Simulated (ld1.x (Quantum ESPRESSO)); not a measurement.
Logarithmic derivatives: B (Z = 5), PAW

```
Element                 : boron
Generator               : ld1.x (Quantum ESPRESSO) 7.5
Type                    : PAW
Functional              : PBE
Relativity              : non-relativistic
Frozen core             : [He]
Valence charge          : 3
Reference configuration : 2s1.5 2p0 (charge +1.5)
Partial waves           : 2s (bound): rcut 0.95, rcutus 1.10 bohr; 2s channel at -0.75 Ry: rcut 0.95, rcutus 1.10 bohr; 2p (bound, empty): rcut 2.75, rcutus 3.30 bohr; 2p channel at -0.45 Ry: rcut 2.75, rcutus 3.30 bohr
Local potential         : all-electron potential smoothed inside 1.30 bohr (lloc = -1)
Core correction         : Bessel-smoothed model core, default radius (core density twice the valence density)
Augmentation charge     : BESSEL, radius 0.85 bohr
```

The phase is arctan(r·u′/u) with u = r·R(r), unwrapped; energies in Ry, scanned from -4 to 5 Ry. A pole is an energy at which the radial function vanishes at the test radius. The pseudo phase is shifted by a multiple of π to meet the all-electron one at the reference energy, and phase errors are pseudo minus all-electron; the curves can meet again beyond the range given. Levels narrower than the energy grid can be missing from the lists of poles.

```
channel  radius (bohr)  reference energy (Ry)  poles, all-electron      poles, pseudo  unbroken range about the reference energy with phases within 0.05 rad  phase error 1 Ry above the reference energy (rad)
      s           3.61                  -1.87          -1.80, 1.18  -1.80, 1.18, 4.01                                                              below 2.8                                             -0.000
      p           3.61                  -1.42          -1.33, 1.19              -1.31                                                           -1.4 to -1.3                                             +0.068
```

The ghost test of this file was not conclusive. Its overlap operator is not positive definite in a basis up to 400 Ry (lowest eigenvalue p -22.51), so the file is unfit for use: the generalised eigenproblem breaks down once the basis is large enough, and its test numbers describe a broken file.

Phases in the p channel:

```csv
E (Ry),all-electron,pseudo
-4.00,1.413,1.422
-3.52,1.398,1.411
-3.04,1.379,1.396
-2.56,1.349,1.376
-2.08,1.295,1.339
-1.60,1.010,1.134
-1.12,-1.776,-1.690
-0.64,-2.018,-1.754
-0.16,-2.955,-1.958
0.32,-4.360,-2.003
0.80,-4.621,-2.164
1.28,-4.729,-2.542
1.76,-4.814,-3.354
2.24,-4.932,-4.028
2.72,-5.306,-4.314
3.20,-7.176,-4.449
3.68,-7.638,-4.525
4.16,-7.753,-4.574
4.64,-7.810,-4.609
```

Timing: the run behind this took 2.4 s of wall time on one thread (processor not recorded).
